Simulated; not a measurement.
`[CH3][Hf]([F])([F])[Br]` + boron trichloride → `[CH3][Hf]([F])([F])[Cl]` + `ClB(Cl)Br` at 400 K and 1 bar (redistribution).

Computed with an electronic-structure code on PBE0-D4/def2-TZVP structures; ΔE is electronic, products minus reactants. CCSD(T)/CBS adds triple-zeta CCSD(T) − MP2 to the extrapolated MP2 energy (def2 sets, frozen cores). This one scheme is used for every species. def2 core potentials past Kr. For Br, Hf outer-core shells are correlated without core-valence functions, which leaves a few kJ/mol of doubt a bond. Scalar relativity is left out up to krypton.

```json
{"species": "`[CH3][Hf]([F])([F])[Br]`", "CCSD(T)/CBS energy (Eh)": "-2860.91024", "H − E (kJ/mol)": "139.2", "S (J/(mol·K))": "433.8"}
{"species": "`ClB(Cl)Cl`", "CCSD(T)/CBS energy (Eh)": "-1404.24732", "H − E (kJ/mol)": "41.0", "S (J/(mol·K))": "308.8"}
{"species": "`[CH3][Hf]([F])([F])[Cl]`", "CCSD(T)/CBS energy (Eh)": "-747.37169", "H − E (kJ/mol)": "139.5", "S (J/(mol·K))": "422.1"}
{"species": "`ClB(Cl)Br`", "CCSD(T)/CBS energy (Eh)": "-3517.78256", "H − E (kJ/mol)": "40.2", "S (J/(mol·K))": "330.0"}
```

H − E and S are ideal-gas, rigid-rotor, harmonic terms from PBE0-D4/def2-TZVP. 1 Eh = 2625.50 kJ/mol, R = 8.31446 J/(mol·K).

Task: By hand: ΔE, ΔH, ΔS and ΔG.

Result: ΔE = (-747.37169) + (-3517.78256) − (-2860.91024) − (-1404.24732) = 0.00331 Eh = 8.7 kJ/mol. Δ(H − E) = 139.5 + 40.2 − 139.2 − 41.0 = -0.5, so ΔH = 8.2 kJ/mol. ΔS = 422.1 + 330.0 − 433.8 − 308.8 = 9.5 J/(mol·K). ΔG = 8.2 − 400 × (9.5)/1000 = 4.4 kJ/mol.

Task: By hand: the equilibrium constant, and the temperature at which ΔG would vanish if ΔH and ΔS stayed fixed.

Result: log₁₀ K = −ΔG/(RT ln 10) = -0.6. ΔG = 0 at ΔH/ΔS = 863 K, though so small a ΔH makes that figure unsure.

TΔS isn't small against ΔH here. The sign of ΔG lies within the doubt. A doubt of 5 kJ/mol in ΔE shifts log₁₀ K by 0.7 here. These are equilibria of isolated gas molecules and say nothing of rates. Largest T1 diagnostic: 0.015 (customary marks: 0.02 for closed shells, 0.045 for open ones).

Wall times of runs on species here (4 to 8 atoms): PBE0-D4/def2-TZVP relaxation (4 runs), 6.5 to 43 s each on 2 to 4 threads, plus one NVIDIA H100 GPU for one of the runs; PBE0-D4/def2-TZVP vibrational analysis (4 runs), 16 s to 2 min each on 2 to 4 threads, plus one NVIDIA H100 GPU for one of the runs. They ran on various AMD EPYC and Arm Neoverse processors (where recorded). Some hosts and some GPUs were shared, and the program was a development build.
